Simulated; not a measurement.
Consider the redistribution: `N[SiH](O)[SiH2]F` + `C[SiH2]CF` → `N[SiH](O)F` + `C[SiH2]C[SiH2]F`.

Isolated molecules relaxed with PBE0-D4/def2-TZVP; ΔE leaves out vibrations. CBS: MP2 limit from def2 TZ/QZ plus the TZ coupled-cluster correction, frozen cores. This one scheme is used for every species. DFT in def2-TZVPP. B3LYP here is the variant with VWN-RPA as its local correlation; programs differ in this. Each species was taken in one conformer, which may not be the lowest.

```tsv
level	ΔE (kcal/mol)	difference from CCSD(T)/CBS
PBE0-D4	-70.1	5.3
B3LYP-D4	-70.9	4.5
ωB97X-V	-71.3	4.1
PBE0	-69.6	5.8
B3LYP	-69.9	5.5
HF/def2-TZVPP	-75.9	-0.5
CCSD/def2-TZVPP	-75.4	0.0
CCSD(T)/def2-TZVPP	-75.0	0.4
MP2/def2-QZVPP	-79.7	-4.3
HF/CBS(def2)	-76.5	-1.1
CCSD(T)/CBS	-75.4	0
```

Largest T1 diagnostic among the species: 0.012.

The D4 term adds −0.9 kcal/mol with B3LYP and −0.5 kcal/mol with PBE0; it sums over pairs of atoms, weighted by their polarisabilities, and B3LYP, whose exchange is more repulsive, gets the larger term. From PBE to PBE0 (25 % exact exchange), in def2-TZVPP and without D4, ΔE moves by −4.0 kcal/mol.

CCSD(T)/CBS has its own doubt, a few kJ/mol and more with outer-core shells, so smaller differences from it don't rank the levels.

Wall-clock times of runs on species here (8 to 14 atoms): PBE0-D4/def2-TZVPP single point (4 runs), 2.2 to 4.7 s each on 2 to 4 threads; CCSD(T)/def2-TZVPP single point (4 runs), 3.2 s to 15 min each on 2 to 4 threads, plus one NVIDIA H100 GPU for one of the runs. They ran on various AMD EPYC, Arm Neoverse and Intel Xeon processors. The hosts and some GPUs were shared, and the program was a development build.
